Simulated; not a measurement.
Species: CNS, SMILES `[C-]#[N+][S+]` (charge 1, multiplicity 1).

Question: Give a relaxed geometry from the program with B3LYP-D3(BJ)/def2-TZVP.

Answer: The relaxation ends at an essentially linear structure. This is the closed-shell singlet; with two electrons in a degenerate π pair, the ion's ground state is a triplet.
Z-matrix (Å, degrees):
```
N
C 1 1.2355
S 1 1.5329 2 179.66
```
